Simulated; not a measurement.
`CO[Si](O)(Cl)Cl` + H–F → `CO[Si](F)(Cl)Cl` + H₂O  (ligand exchange at the Si–O bond)

Isolated molecules relaxed with PBE0-D4/def2-TZVP; ΔE leaves out vibrations. CCSD(T)/CBS adds triple-zeta CCSD(T) − MP2 to the extrapolated MP2 energy (def2 sets, frozen cores). This one scheme is used for every species. Functionals use def2-TZVPP. One conformer a species, not always the lowest.

Q: Is it downhill or uphill in electronic energy at CCSD(T)/CBS, and by how much? (An estimate is asked.)

A: Computed: Downhill: ΔE = -0.35 eV.

Q: What do these levels give: r2SCAN-D4, PBE0-D4, ωB97M-V, PBE0, HF/def2-TZVPP, MP2/def2-TZVPP, SCS-MP2/def2-TZVPP, CCSD/def2-TZVPP, CCSD(T)/def2-TZVPP, MP2/def2-QZVPP, MP2/CBS(def2), CCSD/CBS(def2)? (An estimate is asked.)

A: the program gave: r2SCAN-D4 -0.36, PBE0-D4 -0.32, ωB97M-V -0.35, PBE0 -0.35, HF/def2-TZVPP -0.41, MP2/def2-TZVPP -0.31, SCS-MP2/def2-TZVPP -0.34, CCSD/def2-TZVPP -0.35, CCSD(T)/def2-TZVPP -0.34, MP2/def2-QZVPP -0.32, MP2/CBS(def2) -0.32, CCSD/CBS(def2) -0.36 eV.

Largest T1 diagnostic among the species: 0.010.

In def2-TZVPP, CCSD(T) changes the Hartree–Fock value by +0.08 eV (the triples alone add +0.01 eV) and MP2 changes it by +0.10 eV. The D4 term adds +0.05 eV with B3LYP and +0.03 eV with PBE0; it sums over pairs of atoms, weighted by their polarisabilities, and B3LYP, whose exchange is more repulsive, gets the larger term.

B3LYP here is the variant with VWN-RPA as its local correlation; programs differ in this.

Wall times of runs on species here (2 to 10 atoms): B97M-V/def2-TZVPP single point (3 runs), 0.45 to 4.8 s each on 2 to 4 threads; PBE0-D4/def2-TZVP relaxation (4 runs), 0.76 to 23 s each on 2 to 4 threads, plus one NVIDIA H100 GPU for one of the runs. The processor was AMD EPYC 7R13 (where recorded). Some hosts and some GPUs were shared with other jobs. The program was a development build.
